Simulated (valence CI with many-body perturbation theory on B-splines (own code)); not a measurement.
**E1 transitions of Es⁶⁶⁺**

Calculated by configuration interaction combined with many-body perturbation theory (CI+MBPT): five valence electrons over a frozen Dirac-Fock core [Ar] 3d10, radial functions for each j: 9 s, 9 p, 8 d, 6 f, 3 g, 1 h, with the one-electron correlation potential Σ1 (screened to all orders), the two-electron term Σ2, the three-electron term Σ3, Breit, model QED; selected single and double excitations, second order for the rest (own B-spline code, finite nucleus).

No measured spectrum was set against this ion. As an estimate, large intervals hold to a few tenths of a per cent, small ones and those within an open d or f shell to about a per cent. Among the levels kept, up to 540 cm⁻¹ of a level comes from second order outside the variational space, and about a tenth of that is noise between levels of different J, which matters for small intervals.

Lines 201 to 223 of 223 in falling wavelength, among levels below 1089.6 eV, chosen from the strongest by gf and those to the six lowest levels. Wavelengths and rates use the calculated energies. Electric multipoles are in the length gauge, E1 and E2 with the static RPA response of the core. Weak lines are less certain than strong ones. Lines between different terms over intervals too small for the method are left out, as are lines whose strength nearly cancels. The highest levels of a list are the least certain.

Levels are named by their leading jj configuration (3d3/2^4 stands for four electrons in 3d with j = 3/2), which in mixed levels can hold well under half, so a name can repeat and another be missing. Letters in brackets count levels of one name in rising energy.

```tsv
λ vac (Å)	Upper	Lower	A (s⁻¹)	log gf	Branch %
16.88	(4s^2 4p1/2 4p3/2 4d3/2) J=3/2 [b]	(4s^2 4p1/2^2 4p3/2) J=3/2	1.90e+13	0.51	99.9
16.86	(4s^2 4p1/2 4d3/2 4d5/2) J=3/2 [b]	(4s^2 4p1/2^2 4d5/2) J=5/2	1.20e+13	0.31	93.0
16.85	(4s^2 4p1/2 4p3/2 4d3/2) J=1/2 [b]	(4s^2 4p1/2^2 4p3/2) J=3/2	1.50e+13	0.11	99.7
16.84	(4s 4p1/2^2 4p3/2 4d5/2) J=3/2 [a]	(4s^2 4p1/2^2 4d3/2) J=3/2	2.65e+12	-0.35	69.1
16.78	(4s^2 4p1/2 4p3/2 4f5/2) J=5/2 [c]	(4s^2 4p1/2^2 4d5/2) J=5/2	6.81e+12	0.24	83.1
16.72	(4s^2 4p1/2 4d3/2^2) J=3/2	(4s^2 4p1/2^2 4d3/2) J=3/2	2.09e+13	0.54	98.8
16.46	(4s 4p1/2^2 4p3/2 4d5/2) J=1/2	(4s^2 4p1/2^2 4d3/2) J=3/2	4.28e+10	-2.46	3.1
16.39	(4s 4p1/2^2 4p3/2 4d5/2) J=3/2 [b]	(4s^2 4p1/2^2 4d3/2) J=3/2	1.28e+10	-2.69	0.2
16.31	(4s 4p1/2^2 4p3/2 4d5/2) J=5/2 [b]	(4s^2 4p1/2^2 4d3/2) J=3/2	4.34e+09	-2.98	0.1
15.45	(4s^2 4p1/2 4p3/2 4d5/2) J=3/2 [a]	(4s^2 4p1/2^2 4p3/2) J=3/2	1.11e+10	-2.80	1.4
15.43	(4s^2 4p1/2 4d3/2 4d5/2) J=5/2	(4s^2 4p1/2^2 4d3/2) J=3/2	1.58e+09	-3.47	0.1
15.39	(4s^2 4p1/2 4p3/2 4d5/2) J=5/2 [a]	(4s^2 4p1/2^2 4p3/2) J=3/2	3.45e+10	-2.13	4.7
15.34	(4s^2 4p1/2 4d3/2 4d5/2) J=3/2 [a]	(4s^2 4p1/2^2 4d3/2) J=3/2	3.05e+10	-2.37	2.2
15.30	(4s^2 4p1/2 4d3/2 4d5/2) J=1/2	(4s^2 4p1/2^2 4d3/2) J=3/2	4.75e+07	-5.48	0.0
15.13	(4s^2 4p1/2 4p3/2 4d5/2) J=5/2 [b]	(4s^2 4p1/2^2 4p3/2) J=3/2	1.49e+10	-2.51	0.6
15.01	(4s^2 4p1/2 4p3/2 4d5/2) J=3/2 [b]	(4s^2 4p1/2^2 4p3/2) J=3/2	5.60e+10	-2.12	4.3
15.00	(4s^2 4p1/2 4p3/2 4f5/2) J=5/2 [a]	(4s^2 4p1/2^2 4d3/2) J=3/2	6.91e+08	-3.85	0.0
14.98	(4s^2 4p1/2 4p3/2 4d5/2) J=1/2	(4s^2 4p1/2^2 4p3/2) J=3/2	5.54e+10	-2.43	3.4
14.95	(4s^2 4p1/2 4p3/2 4f5/2) J=3/2	(4s^2 4p1/2^2 4d3/2) J=3/2	2.91e+09	-3.41	0.2
14.95	(4s^2 4p1/2 4p3/2 4f5/2) J=5/2 [b]	(4s^2 4p1/2^2 4d3/2) J=3/2	4.83e+09	-3.01	0.1
14.78	(4s^2 4p1/2 4d3/2 4d5/2) J=3/2 [b]	(4s^2 4p1/2^2 4d3/2) J=3/2	5.89e+09	-3.11	0.0
14.72	(4s^2 4p1/2 4p3/2 4f5/2) J=5/2 [c]	(4s^2 4p1/2^2 4d3/2) J=3/2	2.13e+09	-3.38	0.0
11.40	(4s 4p1/2 4p3/2^3) J=3/2	(4s^2 4p1/2^2 4p3/2) J=3/2	1.58e+09	-3.91	0.0
```

Timing: the run behind this took 3.9 min of wall time on one thread of Intel Xeon Platinum 8488C (Sapphire Rapids). The host was shared with other jobs.
